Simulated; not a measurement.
Reactions of B$_{2}$FH$_{3}$O$_{2}$, SMILES `OBOBF`.

Isolated molecules relaxed with PBE0-D4/def2-TZVP; ΔE leaves out vibrations. CCSD(T)/CBS is the MP2 limit (def2-TZVPP, def2-QZVPP) plus CCSD(T) − MP2 in def2-TZVPP, frozen cores. This one scheme is used for every species. DFT in def2-TZVPP. B3LYP here is the variant with VWN-RPA as its local correlation; programs differ in this. Elements past krypton have def2 core potentials. For Se, Sn outer-core shells are correlated without core-valence functions, which leaves a few kJ/mol of doubt a bond. Scalar relativity is left out up to krypton. Each species was taken in one conformer, which may not be the lowest. Close contacts that the SMILES don't draw, and that count in the energies: F···Al 2.04 Å in `[OH][AlH][S]BF`.

```json
{"reaction": "`OBOBF` + CH₄ → `CBF` + `OBO`", "CCSD(T)/CBS(def2) (kJ/mol)": "117"}
{"reaction": "`OBOBF` + `C[SeH]` → `C[Se]BF` + `OBO`", "CCSD(T)/CBS(def2) (kJ/mol)": "?"}
{"reaction": "`OBOBF` + H₂ → `BO` + `OBF`", "CCSD(T)/CBS(def2) (kJ/mol)": "92"}
{"reaction": "`OBOBF` + H–F → `FBF` + `OBO`", "CCSD(T)/CBS(def2) (kJ/mol)": "-34"}
{"reaction": "`OBOBF` + NH₃ → `NBO` + `OBF`", "CCSD(T)/CBS(def2) (kJ/mol)": "?"}
{"reaction": "`OBOBF` + `N[SiH3]` → `FBN[SiH3]` + `OBO`", "CCSD(T)/CBS(def2) (kJ/mol)": "-10"}
{"reaction": "`OBOBF` + `[OH][AlH][SH]` → `[OH][AlH][S]BF` + `OBO`", "CCSD(T)/CBS(def2) (kJ/mol)": "31"}
{"reaction": "`OBOBF` + CH₃SH → `CSBO` + `OBF`", "CCSD(T)/CBS(def2) (kJ/mol)": "?"}
{"reaction": "`OBOBF` + `[OH][SnH3]` → `OB[O][SnH3]` + `OBF`", "CCSD(T)/CBS(def2) (kJ/mol)": "-44"}
```

Question: Fill in the missing values. (An estimate is asked.)

Answer: the program gave: `OBOBF` + `C[SeH]` → `C[Se]BF` + `OBO`: +47.0 kJ/mol; `OBOBF` + NH₃ → `NBO` + `OBF`: -3.9 kJ/mol; `OBOBF` + CH₃SH → `CSBO` + `OBF`: +36.7 kJ/mol.

Largest T1 diagnostic: 0.014, for `OB[O][SnH3]`.

Wall times of runs on species here (2 to 9 atoms): PBE0-D4/def2-TZVPP single point (21 runs), 0.05 to 4.9 s each on 2 to 4 threads; MP2/def2-QZVPP single point (8 runs), 7.5 to 28 s each on 2 to 4 threads; CCSD(T)/def2-QZVPP single point (13 runs), 0.15 s to 1.9 min each on 2 to 4 threads, plus one NVIDIA H100 GPU for 3 of the runs; PBE0-D4/def2-TZVP vibrational analysis (19 runs), 0.15 s to 2.9 min each on 2 to 4 threads. They ran on various AMD EPYC, Arm Neoverse and Intel Xeon processors (where recorded). Some hosts and some GPUs were shared, so the times are rough. The program was a development build.
